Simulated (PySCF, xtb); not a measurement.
C3H6BFO2, SMILES B1(CO[C@@]1(F)C)O. Other conformers were not sampled.

Harmonic wavenumbers (cm⁻¹) from xtb 6.7.1 with GFN2-xTB at its own minimum, in rising order: 77, 130, 170, 227, 344, 369, 444, 465, 593, 658, 667, 796, 861, 880, 930, 1015, 1044, 1072, 1113, 1133, 1193, 1212, 1379, 1440, 1459, 1472, 1474, 2928, 2952, 3039, 3042, 3051, 3564.

Question: What does PySCF with PBE-D3(BJ)/def2-SVP give at its own minimum? (Estimate from the structure and the level; the computed values follow.)

Answer: 62, 135, 209, 237, 353, 378, 436, 487, 590, 631, 668, 810, 847, 858, 889, 944, 1059, 1074, 1111, 1140, 1209, 1264, 1342, 1391, 1401, 1403, 1514, 2960, 2979, 3012, 3074, 3087, 3711. Paired by order, the mean absolute difference is 29 cm⁻¹ and the zero-point energies are 58.9 and 59.0 kcal/mol.
